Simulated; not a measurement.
Results of a calculation; reference values are marked as such.
Cf53+, 45 electrons, occupied as [Kr] 4d9.

Code: a radial shooting solver on a logarithmic mesh with Libxc functionals. Model: Dirac Kohn-Sham, LB94 model potential, spin-unpolarised, spherical densities, finite nucleus; open shells fill j = l - 1/2 first; Fermi nuclear charge, rms radius 5.84 fm (estimated from 0.836 A^(1/3) + 0.57 fm).

Energy parts (eV):
kinetic: 1089068.06
electron-nucleus: -2097168.39
Hartree: 174371.76
(The LB94 potential has no energy functional, so no total or exchange-correlation energy is given.)

Orbitals (lengths in bohr, moments of r in powers of bohr):
orbital  occ.  eigenvalue (eV)  <1/r>  small-component weight
1s1/2       2        -138236.4  137.9                1.48e-01
2s1/2       2        -28683.00  35.42                3.54e-02
2p1/2       2        -27866.77  35.52                3.57e-02
2p3/2       4        -22562.72  24.57                2.93e-02
3s1/2       2        -9374.697  12.89                1.24e-02
3p1/2       2        -8996.283  12.82                1.24e-02
3p3/2       4        -7733.031  9.938                1.06e-02
3d3/2       4        -7137.415  9.814                1.04e-02
3d5/2       6        -6890.015  9.275                1.00e-02
4s1/2       2        -4178.225  5.931                5.27e-03
4p1/2       2        -4006.606  5.862                5.21e-03
4p3/2       4        -3605.662  4.848                4.56e-03
4d3/2       4        -3338.585  4.734                4.40e-03
4d5/2       5        -3260.295  4.540                4.25e-03

The highest occupied level is 4d5/2 at -3260.3 eV. For comparison, the ionisation energy in NIST's Atomic Spectra Database is 3261 eV (theoretical). In exact Kohn-Sham theory the highest level is minus the ionisation energy, but local and semilocal functionals leave it too shallow, through self-interaction and a potential that decays too fast; potentials with the right tail come closer. Summed over all electrons, <r^2> = 1.971 bohr^2, which gives a Langevin (diamagnetic) susceptibility term of -1.56 x 10^-6 cm^3/mol. The electron density at the nucleus is 1.028e+07 e/bohr^3.

Beside tabulated values, note that spin-unpolarised runs miss the spin-polarisation part of the exchange energy of open shells.

Timing: the run behind this took 0.13 s (wall time) on one thread (processor not recorded).
